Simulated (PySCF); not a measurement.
Species: C₇H₇S (doublet state).
Atom-mapped SMILES: `[CH2:1]/[CH:2]=[CH:3]/[c:4]1[cH:5][cH:6][cH:7][s:8]1` (hydrogens: H9, H10 on C1; H11 on C2; H12 on C3; H13 on C5; H14 on C6; H15 on C7)

Cartesian coordinates in Å at the GFN2-xTB level; atoms count from 1:
```
atom  x, y, z in Å
C1     3.272   -0.088   -0.588
C2     1.973    0.253   -0.694
C3     0.928   -0.420   -0.031
C4    -0.414   -0.081   -0.121
C5    -1.497   -0.699    0.510
C6    -2.724   -0.111    0.210
C7    -2.615    0.953   -0.643
S8    -0.990    1.262   -1.101
H9     3.585   -0.916    0.026
H10    4.043    0.451   -1.109
H11    1.691    1.091   -1.319
H12    1.181   -1.264    0.597
H13   -1.373   -1.546    1.160
H14   -3.665   -0.452    0.604
H15   -3.398    1.575   -1.029
```

The hyperfine couplings belong to this conformer and change with its torsions.

The calculation used UKS B3LYP, pcH-1 on C H S, non-relativistic, mean-field spin-orbit, GIAO (PySCF). Isolated species at its GFN2-xTB geometry (one conformer only). Couplings are sensitive to structure, and on GFN2-xTB geometries they can be far from those on DFT ones. The SCF solution wasn't tested for stability. ⟨S²⟩ is 0.788 where a pure state has 0.75.

Task: Give the principal g shifts and their parts.

Result: 
| Δg (ppm) | 1 | 2 | 3 |
| --- | --- | --- | --- |
| relativistic mass correction | -152 | -152 | -152 |
| gauge correction | -2 | 38 | 30 |
| orbital Zeeman/spin–orbit | -7 | 378 | 2383 |
| total | -161 | 263 | 2261 |

So g = 2.00216, 2.00258, 2.00458 and g_iso = 2.00311; the tensor is rhombic: the two nearest values differ by 18 % of g3 − g1. Axes: g1 is normal to the molecular plane, g2 points within 14° of the C4–C5 bond and g3 points within 9° of the C1–H9 bond.

Task: How much does each term add to the isotropic shift?

Result: The orbital-Zeeman/spin–orbit term 918, the mass correction -152 and the gauge correction 22 ppm, for a total of 788 ppm. The orbital-Zeeman/spin–orbit term is the largest in size. The mass correction is the same along every axis, so the anisotropy comes from the other two: their spans along these axes are 39 (gauge) and 2391 ppm (orbital Zeeman/spin–orbit).

Task: At 9.327 GHz, how far is the centre of the isotropic spectrum from where a free electron (g = 2.002319) resonates?

Result: B = hν/(g μB) with μB/h = 13.99624 MHz/mT gives 332.81 mT for the free electron and 332.68 mT at g_iso, 0.13 mT lower.

Task: In a frozen sample, at which fields do the three g values resonate at 9.5, 34, 94 and 263 GHz (hyperfine left aside), and which band first spreads them over more than twice a line width of 1.0 mT?

Result: 
| band | GHz | B(g3) mT | B(g2) mT | B(g1) mT | spread mT |
| --- | --- | --- | --- | --- | --- |
| X | 9.5 | 338.60 | 338.94 | 339.01 | 0.41 |
| Q | 34.0 | 1211.84 | 1213.05 | 1213.30 | 1.47 |
| W | 94.0 | 3350.37 | 3353.71 | 3354.42 | 4.05 |
| J | 263.0 | 9373.91 | 9383.26 | 9385.25 | 11.34 |

The spread grows in proportion to the frequency. W band is the first where it exceeds 2.0 mT.

The Mulliken spin populations are largest on C3 (+0.52), C1 (+0.44), C5 (+0.29) and C7 (+0.26). Four atoms exceed +0.15. The angles at C3 add up to 360.0°, so it is planar.

The HOMO–LUMO gaps are 4.10 eV among the α and 4.17 eV among the β orbitals.

Time and hardware: the PySCF run behind this (15 atoms in its input) needed 69 s on one thread of Arm Neoverse V2, with a peak memory of 1 GiB. The host was shared with other jobs, which can slow a run.
